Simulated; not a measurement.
C2H5FInN, singlet, at a GFN2-xTB geometry (such geometries of metal compounds can be far from the true shape) (core potentials on In); B3LYP/def2-TZVPPD run with an electronic-structure code.

The input:
Input:
```yaml
crystal:
  periodic: [false, false, false]
  atoms:
    - {symbol: In, position_ang: [0.44693130, -0.87178395, -0.04679874]}
    - {symbol: H, position_ang: [0.90070338, -1.42677711, 1.46959205]}
    - {symbol: H, position_ang: [1.13619279, -1.14387113, -1.55154281]}
    - {symbol: F, position_ang: [-1.49771478, -0.51146459, -0.16463759]}
    - {symbol: C, position_ang: [-1.41565738, 2.94029661, 0.16498939]}
    - {symbol: C, position_ang: [-0.25377704, 2.12204215, 0.17893164]}
    - {symbol: N, position_ang: [0.67338072, 1.44544445, 0.18784296]}
    - {symbol: H, position_ang: [-2.27232725, 2.27494533, 0.03590924]}
    - {symbol: H, position_ang: [-1.37187169, 3.64502132, -0.66451006]}
    - {symbol: H, position_ang: [-1.50995628, 3.47913293, 1.10700137]}
basis:
  gaussian:
    orbitals: def2-TZVPPD.json
hamiltonian:
  xc: b3lyp
```
The basis file holds def2-TZVPPD in the JSON format of the Basis Set Exchange.

Q: Write the output that the program gives for this input, abridged.

A: 
```
Functional definition: B3LYP
1525 factors; their error is unknown
mean field evaluation 1: about -11532.1678 eV, gradient 7.1e1 eV
mean field evaluation 2: about -11513.9148 eV, gradient 1.3e2 eV
mean field evaluation 4: about -11541.2236 eV, gradient 4.1e0 eV
mean field evaluation 8: about -11541.2588 eV, gradient 2.1e-1 eV
mean field evaluation 16: about -11541.2889 eV, gradient 2.4e-4 eV
mean field -11541.28889219 eV, -424.1345438213 hartree, gradient 3.3e-5 eV, S^2 0.000000; 0 other end points of the search recorded, 0 dependent functions left out
reference -11541.28921501 eV, -424.1345556849 hartree; 27, 27 occupied and 265, 265 virtual orbitals, 1525 factors
Total energy: -11541.28921501 eV, -424.1345556849 hartree
```
